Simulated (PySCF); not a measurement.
Al2Br2Cl4, singlet, at a GFN2-xTB geometry (such geometries of metal compounds can be far from the true shape); B3LYP/STO-3G run with PySCF.

PySCF was given this input:
```python
from pyscf import gto, scf, dft

mol = gto.M(
    atom='''
Al    1.71715213    0.00333849   -0.11548338
Al   -1.68837501   -0.00361759    0.12500865
Br   -0.02291585    1.78139618   -0.45752693
Cl    2.08897660    0.00004350    1.87081272
Cl    2.81622403    0.01114722   -1.80459514
Br   -0.01360795   -1.78373263   -0.45021681
Cl   -1.77749826    0.00983099    2.14378603
Cl   -3.01360150   -0.01850979   -1.39326023
''',
    basis='sto-3g',
    verbose=4,
)

mf = dft.RKS(mol)
mf.xc = 'b3lyp'
mf.kernel()
```

Task: What does PySCF print? Leave out banner, timings and long lists.

Result: 
```
PySCF version 2.14.0

[INPUT] verbose = 4
[INPUT] num. atoms = 8
[INPUT] num. electrons = 164
[INPUT] charge = 0
[INPUT] spin (= nelec alpha-beta = 2S) = 0
[INPUT] symmetry False subgroup None
[INPUT] Mole.unit = angstrom
[INPUT] Symbol           X                Y                Z      unit          X                Y                Z       unit  Magmom
[INPUT]  1 Al     1.717152130000   0.003338490000  -0.115483380000 AA    3.244947239914   0.006308831770  -0.218231960139 Bohr   0.0
[INPUT]  2 Al    -1.688375010000  -0.003617590000   0.125008650000 AA   -3.190566364460  -0.006836254331   0.236232111702 Bohr   0.0
[INPUT]  3 Br    -0.022915850000   1.781396180000  -0.457526930000 AA   -0.043304680412   3.366350899546  -0.864600592313 Bohr   0.0
[INPUT]  4 Cl     2.088976600000   0.000043500000   1.870812720000 AA    3.947593654625   0.000082203086   3.535323671153 Bohr   0.0
[INPUT]  5 Cl     2.816224030000   0.011147220000  -1.804595140000 AA    5.321892122119   0.021065192850  -3.410190580321 Bohr   0.0
[INPUT]  6 Br    -0.013607950000  -1.783732630000  -0.450216810000 AA   -0.025715298617  -3.370766150150  -0.850786467575 Bohr   0.0
[INPUT]  7 Cl    -1.777498260000   0.009830990000   2.143786030000 AA   -3.358984898291   0.018577878633   4.051168466369 Bohr   0.0
[INPUT]  8 Cl    -3.013601500000  -0.018509790000  -1.393260230000 AA   -5.694881483578  -0.034978433723  -2.632880254949 Bohr   0.0

nuclear repulsion = 1823.0053871841
number of shells = 46
number of NR pGTOs = 270
number of NR cGTOs = 90
basis = sto-3g
ecp = {}

******** <class 'pyscf.dft.rks.RKS'> ********
method = RKS
initial guess = minao
damping factor = 0
level_shift factor = 0
DIIS = <class 'pyscf.scf.diis.CDIIS'>
diis_start_cycle = 1
diis_space = 8
diis_damp = 0
SCF conv_tol = 1e-09
SCF conv_tol_grad = None
SCF max_cycles = 50
direct_scf = True
direct_scf_tol = 1e-13
XC library pyscf.dft.libxc version 7.1.2
    S. Lehtola, C. Steigemann, M. J. T. Oliveira, and M. A. L. Marques,  SoftwareX 7, 1–5 (2018)
XC functionals = b3lyp
    P. J. Stephens, F. J. Devlin, C. F. Chabalowski, and M. J. Frisch,  J. Phys. Chem. 98, 11623 (1994)
radial grids:
    Treutler-Ahlrichs [JCP 102, 346 (1995); DOI:10.1063/1.469408] (M4) radial grids

becke partition: Becke, JCP 88, 2547 (1988); DOI:10.1063/1.454033
pruning grids: <function nwchem_prune>
grids dens level: 3
symmetrized grids: False
atomic radii adjust function: <function treutler_atomic_radii_adjust>
small_rho_cutoff = 0
Set gradient conv threshold to 3.16228e-05
Initial guess from minao.
tot grids = 154728
init E= -7384.46611611143
  HOMO = -0.65464898402241  LUMO = -0.315608601553915  gap/eV = 9.22576
cycle= 1 E= -7392.03046371175  delta_E= -7.56  |g|= 0.675  |ddm|= 3.54
  HOMO = -0.213822159691473  LUMO = -0.0101408661343524  gap/eV = 5.54245
cycle= 2 E= -7392.06299775433  delta_E= -0.0325  |g|= 0.684  |ddm|=  2.8
  HOMO = -0.239251359034984  LUMO = 0.0496720374327537  gap/eV = 7.86201
cycle= 3 E= -7392.25534091206  delta_E= -0.192  |g|= 0.012  |ddm|= 1.34
  HOMO = -0.246283520207752  LUMO = 0.0468357861779437  gap/eV = 7.97618
cycle= 4 E= -7392.25540816756  delta_E= -6.73e-05  |g|= 0.00448  |ddm|= 0.0444
  HOMO = -0.244933527961493  LUMO = 0.0474083234637093  gap/eV = 7.95503
cycle= 5 E= -7392.25542150326  delta_E= -1.33e-05  |g|= 0.000337  |ddm|= 0.0149
  HOMO = -0.245040640699045  LUMO = 0.047415604840346  gap/eV = 7.95814
cycle= 6 E= -7392.25542157881  delta_E= -7.55e-08  |g|= 3.86e-05  |ddm|= 0.00107
  HOMO = -0.245036278816343  LUMO = 0.0474154164693894  gap/eV = 7.95802
cycle= 7 E= -7392.25542157974  delta_E= -9.37e-10  |g|= 1.04e-05  |ddm|= 0.000149
  HOMO = -0.245037551149929  LUMO = 0.0474142798137046  gap/eV = 7.95802
Extra cycle  E= -7392.25542157979  delta_E= -4.91e-11  |g|= 6.57e-06  |ddm|= 5.04e-05
converged SCF energy = -7392.25542157979
```
